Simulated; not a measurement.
Compare A (`FC[O][GeH3]`) with its isomer B (`O[CH](F)[GeH3]`).

Calculated with an electronic-structure code (gas phase, PBE0-D4/def2-TZVP geometries, no zero-point term in ΔE). CCSD(T)/CBS is the MP2 limit (def2-TZVPP, def2-QZVPP) plus CCSD(T) − MP2 in def2-TZVPP, frozen cores. DFT in def2-TZVPP. B3LYP here is the variant with VWN-RPA as its local correlation; programs differ in this. For Ge outer-core shells are correlated without core-valence functions, which leaves a few kJ/mol of doubt a bond. Scalar relativity is left out up to krypton. One conformer a species, not always the lowest.

**Question.** Which isomer does CCSD(T)/CBS put lower? Give the gap. (Best estimate.)

**Answer.** The calculation gave: A, by 14.3 kcal/mol.

**Question.** Give E(B) − E(A) in kcal/mol with PBE0-D4, LDA (SPW92), B3LYP, B3LYP-D4, HF/def2-TZVPP, BLYP-D4, ωB97M-V. (Estimate.)

**Answer.** Computed: PBE0-D4 13.3, LDA (SPW92) 11.2, B3LYP 14.8, B3LYP-D4 14.8, HF/def2-TZVPP 19.2, BLYP-D4 14.1, ωB97M-V 14.2. None reverses the order clearly.

**Question.** Does the order hold for the free energy at 298.15 K (harmonic terms from PBE0-D4)? (Best estimate.)

**Answer.** The program gave: Yes: G(B) − G(A) = +13.9 kcal/mol, for one conformer each.

Largest T1 diagnostic: 0.012.

From BLYP to BHLYP (50 % exact exchange), in def2-TZVPP and without D4, E(B) − E(A) moves by +2.3 kcal/mol. In def2-TZVPP, CCSD(T) changes the Hartree–Fock value by −4.1 kcal/mol (the triples alone add −0.3 kcal/mol) and MP2 changes it by −3.4 kcal/mol.

Wall times of runs on species here (9 atoms): BLYP-D4/def2-TZVPP single point (2 runs), 0.85 to 1.3 s each; B97M-V/def2-TZVPP single point (2 runs), 3 to 5 s each; MP2/def2-QZVPP single point (2 runs), 8.5 to 13 s each; PBE0-D4/def2-TZVP vibrational analysis (2 runs), 46 to 74 s each. They ran on 4 threads of AMD EPYC 7B13 or Intel Xeon 6975P-C. The hosts were shared, so the times are rough. The program was a development build.
